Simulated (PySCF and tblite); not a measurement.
Values are calculated unless marked as measured or tabulated.
# Barrier and rate of a rearrangement

System: C5H7FSi, numbered as in [F:1][SiH2:2][CH:3]1[CH:4]=[CH:5][CH:6]=[CH:7]1.

Motion: shift of H on C3 from C3 to C7. Geometries: PBE0-D3(BJ)/def2-SVP; energies: CAM-B3LYP/pcSseg-1 + D3(BJ), IEF-PCM chloroform; zero-point and thermal terms from GFN2-xTB harmonic modes (soft modes blended into free rotors). Rate constants are transition-state-theory values, counting equivalent paths, without tunnelling. Programs: tblite and PySCF.

| point | symmetry | E(GFN2) kcal/mol | E(DFT) kcal/mol | ZPE change kcal/mol | lowest mode cm⁻¹ | dipole D |
| --- | --- | --- | --- | --- | --- | --- |
| start | C1 | 0.0 | 0.0 | 0.00 | 58 | 1.57 |
| saddle | C1 | 27.0 | 28.8 | -2.52 | 1096i | 2.17 |
| end | Cs | 0.0 | 1.1 | -0.12 | 39 | 2.72 |

- Electronic barrier: 28.8 kcal/mol
- Barrier with zero-point energy: 26.3 kcal/mol
- ΔH‡ (298 K): 26.2 kcal/mol
- ΔS‡ (298 K, symmetry apart): -0.3 cal/(mol K)
- Paths: 1 equivalent path
- End point: a different minimum
- Mean lifetime of the start against this motion at 298 K: 34 days
- Cost: 4.6 min on 1 thread of Arm Neoverse V1, on a host shared with other jobs (rough), peak memory 0.9 GiB, launched as `OMP_NUM_THREADS=1 python ens_run.py task.json out`

```csv
T/K,ΔG‡ kcal/mol,k s⁻¹,ΔG kcal/mol,k back s⁻¹
298,26.3,3.4×10⁻⁷,0.8,2.7×10⁻⁶
350,26.3,0.00028,0.8,0.0017
400,26.3,0.035,0.7,0.18
```

ΔG and ΔG‡ leave out symmetry numbers and mirror images; rates count paths: 1 out, 2 back.

Tunnelling of the moving H, left out here, will speed the real process.
